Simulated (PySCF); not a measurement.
The aim was a calculation of H2Zn, charge +1, doublet, geometry from GFN2-xTB (such geometries of metal compounds can be far from the true shape) (a state made from the parent by changing its charge; the spin is typed, not shown lowest) with PBE0/6-31G*, TDA in PySCF.

Input for PySCF:
```python
from pyscf import gto, scf, dft, tdscf

mol = gto.M(
    atom='''
Zn    0.00000000    0.00000000    0.00000000
H    -0.00000000   -0.00000000   -1.56522346
H     0.00000000    0.00000000    1.56522346
''',
    basis='6-31g*',
    charge=1,
    spin=1,
    verbose=4,
)

mf = dft.UKS(mol)
mf.xc = 'pbe0'
mf.max_cycle = 2
mf.kernel()
td = mf.TDA()
td.nstates = 5
td.kernel()
td.analyze()
```

The log (banner, timings and long lists left out):

```
eigh level_shift = 0
eigh max_cycle = 100

WARN: Ground state SCF is not converged

Excitation energies (eV)
[2.03894449 5.94279572 5.94279615 6.03567908 6.03567908]

** Excitation energies and oscillator strengths **
Excited State   1:      2.03894 eV    608.08 nm  f=0.1160
      16a ->   19a     -0.22486
      10b ->   16b     -0.12973
      15b ->   16b     -0.96223
Excited State   2:      5.94280 eV    208.63 nm  f=0.0000
      14b ->   16b      0.99906
Excited State   3:      5.94280 eV    208.63 nm  f=0.0000
      13b ->   16b     -0.99906
Excited State   4:      6.03568 eV    205.42 nm  f=0.0004
      12b ->   16b     -0.99739
Excited State   5:      6.03568 eV    205.42 nm  f=0.0004
      11b ->   16b     -0.99739

** Transition electric dipole moments (AU) **
state          X           Y           Z        Dip. S.      Osc.
  1        -0.0000     -0.0000      1.5239      2.3222      0.1160
  2         0.0000     -0.0000     -0.0000      0.0000      0.0000
  3         0.0000     -0.0000     -0.0000      0.0000      0.0000
  4        -0.0520     -0.0030     -0.0000      0.0027      0.0004
  5         0.0030     -0.0520      0.0000      0.0027      0.0004

** Transition velocity dipole moments (imaginary part, AU) **
state          X           Y           Z        Dip. S.      Osc.
  1        -0.0000      0.0000     -0.1093      0.0119      0.1062
  2         0.0000     -0.0000     -0.0000      0.0000      0.0000
  3         0.0000     -0.0000     -0.0000      0.0000      0.0000
  4        -0.0614     -0.0035      0.0000      0.0038      0.0114
  5         0.0035     -0.0614      0.0000      0.0038      0.0114

** Transition magnetic dipole moments (imaginary part, AU) **
state          X           Y           Z
  1        -0.0000      0.0000      0.0000
  2         0.0000     -0.0000     -0.0000
  3         0.0000     -0.0000     -0.0000
  4         0.0000      0.0000     -0.0000
  5        -0.0000      0.0000     -0.0000
```

Problem. Diagnose this run.

Solution. The response ran on an unconverged SCF. The run doesn't converge: `WARN: Ground state SCF is not converged`. Mend: converge the SCF first.
```diff
 mf.xc = 'pbe0'
-mf.max_cycle = 2
 mf.kernel()
```
The mended run converges to -1779.57333 Eh.
